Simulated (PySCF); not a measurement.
## A survey of $^{19}$F NMR shifts

- GFN2-xTB geometry
- NMR shieldings at PBE0/pcSseg-1/GIAO
- code: PySCF 2.14.0 with density-fitted response routines
- in vacuum, single conformer, non-relativistic, fast rotation and ring inversion assumed for equivalent nuclei

Shieldings were converted by a linear fit to measured shifts: $^{19}$F: δ = 146.13 − 0.903σ +14.6 on sp3 carbon (rms 6.0 ppm, 223 shifts, 7.0 ppm with the 5 outliers that the fit left out vs CFCl3, solution or neat liquid). A few per cent of atoms miss by over 2 rms, more outside the fitted compound classes.

Q: Give the $^{19}$F shifts of `FC(F)[C@@H]1CC(=S)CC[SiH2]1`, `CC[C@@]1(F)CO[S@](=O)O1`, `F/C=C/Cl`.

A: 
```
                                                               compound                  environment  δ (ppm)
[F:1][CH:2]([F:3])[C@@H:4]1[CH2:5][C:6](=[S:7])[CH2:8][CH2:9][SiH2:10]1  F3: fluorine of a CF2 group   -103.1
[F:1][CH:2]([F:3])[C@@H:4]1[CH2:5][C:6](=[S:7])[CH2:8][CH2:9][SiH2:10]1  F1: fluorine of a CF2 group   -105.0
                                                CC[C@@]1(F)CO[S@](=O)O1    fluorine on an sp3 carbon   -105.7
                                                               F/C=C/Cl             vinylic fluorine   -122.9
```

Q: Match the shifts -69.0, -110.7, -121.9, -169.9, -210.1 ppm to `O=S(=O)(CF)OC1CC1`, `C[C@@H]1[C@@H](F)COS1(=O)=O`, `Cc1nc(C#N)c(F)o1`, `N#CC1=N[C@@H]1C(F)(F)F`, `Fc1ccc(F)o1`.

A: -69.0: N#CC1=N[C@@H]1C(F)(F)F (fluorine of a CF3 group); -110.7: Cc1nc(C#N)c(F)o1 (aryl fluorine); -121.9: Fc1ccc(F)o1 (aryl fluorine); -169.9: C[C@@H]1[C@@H](F)COS1(=O)=O (fluorine on an sp3 carbon); -210.1: O=S(=O)(CF)OC1CC1 (fluorine on an sp3 carbon).

Timing: 8 timed runs behind this (PBE0/pcSseg-1 NMR shielding; inputs of 6 to 20 atoms) took 8 to 80 s of wall time each (median 31 s), on one thread of various Arm Neoverse and Intel Xeon processors (where recorded). Some hosts were shared with other jobs.
